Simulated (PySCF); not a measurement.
# Rn⁺: excitation energy

Rn⁺ [Xe] 4f14 5d10 6s2 6p5 (2P) → Rn⁺ [Xe] 4f14 5d10 6s1 6p6 (2S), as a difference of total energies. All numbers are calculated (PySCF 2.14, scalar relativity by spin-free X2C-1e, in x2c-TZVPPall with one added diffuse shell each of s, p, d, f type (12s8p7d4f, 99 functions)). Correlated levels: valence: [Xe] 4f14 5d10 frozen. The calculations carry no spin-orbit coupling.

| method | excitation energy (eV) |
| --- | --- |
| UHF | 17.166 |
| MP2 (valence) | 15.344 |
| SCS-MP2 (valence) | 15.109 |
| CCSD (valence) | 12.790 |
| CCSD(T) (valence) | 10.962 |

Problem. How much does correlation contribute at CCSD(T) (valence)?

Solution. 10.962 − (17.166) = -6.204 eV, measured against UHF.

A first-order spin-orbit estimate (lowest level to lowest level, LS coupling) adds 1.121 eV.

The coupled-cluster amplitudes are large for the upper state (T1 above 0.03 or a double amplitude above 0.15), so a single reference is strained.
